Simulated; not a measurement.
Values are calculated unless marked as measured or tabulated.
All-electron atom: W LXVIII in [He] 2s2 2p3.

Code: a radial shooting solver on a logarithmic mesh with Libxc functionals. Model: scalar-relativistic Kohn-Sham, r2SCAN, spin-polarised, spherical densities, finite nucleus; open shells are filled with parallel spins first (spin-orbit coupling, left out, can overturn this in heavy ions); meta-GGA in the generalised Kohn-Sham scheme; Fermi nuclear charge, rms radius 5.3658 fm.

Energy parts (hartree):
part                       energy
total                  -9255.2908
kinetic                10653.1679
electron-nucleus      -20249.4625
Hartree                  444.2428
exchange-correlation    -103.2390

Orbitals (lengths in bohr, moments of r in powers of bohr; r(90%) holds 90 % of the orbital's charge):
| orbital | occ. | eigenvalue (hartree) | <r> | r(90%) |
|---|---|---|---|---|
| 1s up | 1 | -2817.703 | 0.01831 | 0.0333 |
| 1s down | 1 | -2814.843 | 0.01829 | 0.0333 |
| 2s up | 1 | -674.8492 | 0.07521 | 0.116 |
| 2s down | 1 | -670.4582 | 0.07543 | 0.116 |
| 2p up | 3 | -623.7104 | 0.06675 | 0.108 |
| 2p down | 0 | -618.3319 | 0.06703 | 0.109 |

The highest occupied level is 2p up at -16972.0 eV. The density falls to 0.001 e/bohr^3 at r = 0.30 bohr. Spin moment in Bohr magnetons: 3.

Timing: the calculation behind this needed 0.08 s of wall time on one thread (processor not recorded).
